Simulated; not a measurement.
Consider the substitution at a C–N bond: `BC#CN` + H–F → `BC#CF` + NH₃.

Gas-phase electronic energies from the program, PBE0-D4/def2-TZVP geometries. CBS: MP2 limit from def2 TZ/QZ plus the TZ coupled-cluster correction, frozen cores. This one scheme is used for every species. DFT in def2-TZVPP. One conformer a species, not always the lowest.

`BC#CN`:

Cartesian coordinates in Å:
```
B -0.705 1.722 0.734
C -0.188 0.458 0.195
C 0.245 -0.597 -0.254
N 0.705 -1.721 -0.733
H -1.815 1.775 1.179
H -0.019 2.703 0.729
H 0.142 -2.555 -0.738
H 1.635 -1.785 -1.112
```

H–F:

Z-matrix (Å, degrees):
```
F
H 1 0.920
```

`BC#CF`:

```xyz
6

B    -0.605    0.080   -0.990
C     0.173   -0.023    0.284
C     0.801   -0.106    1.311
F     1.459   -0.194    2.387
H    -1.522   -0.657   -1.188
H    -0.306    0.900   -1.805
```

NH₃:

Cartesian coordinates in Å:
```
N 0.095 -0.247 -0.097
H 0.259 -0.144 0.897
H 0.547 0.534 -0.555
H -0.901 -0.143 -0.246
```

CCSD(T)/CBS gives +107.6 kJ/mol.

Q: Another level gave +115.3 kJ/mol. Which?
A. ωB97M-V/def2-TZVPP
B. PBE0/def2-TZVPP
C. LDA (SPW92)/def2-TZVPP
D. RPA@PBE/def2-TZVPP

A: B. PBE0 115.3, ωB97M-V 106.4, RPA@PBE/def2-TZVPP 96.6, LDA (SPW92) 125.8 kJ/mol.

Largest T1 diagnostic among the species: 0.015.

At CCSD(T), def2-SVP lies −8.8 kJ/mol from the extrapolated value and def2-TZVPP −4.0 kJ/mol. From BLYP to BHLYP (50 % exact exchange), in def2-TZVPP and without D4, ΔE moves by +3.5 kJ/mol.

CCSD(T)/CBS has its own doubt, a few kJ/mol and more with outer-core shells, so smaller differences from it don't rank the levels.

Wall times of runs on species here (2 to 8 atoms): CCSD(T)/def2-SVP single point (4 runs), 0.15 to 1.3 s each; B97M-V/def2-TZVPP single point (4 runs), 0.45 to 5 s each; PBE0-D4/def2-TZVP relaxation (4 runs), 0.76 to 14 s each; PBE0-D4/def2-TZVP vibrational analysis (4 runs), 1.2 to 57 s each. They ran on 2 threads of various AMD EPYC and Arm Neoverse processors (where recorded). Some hosts were shared, and the program was a development build.
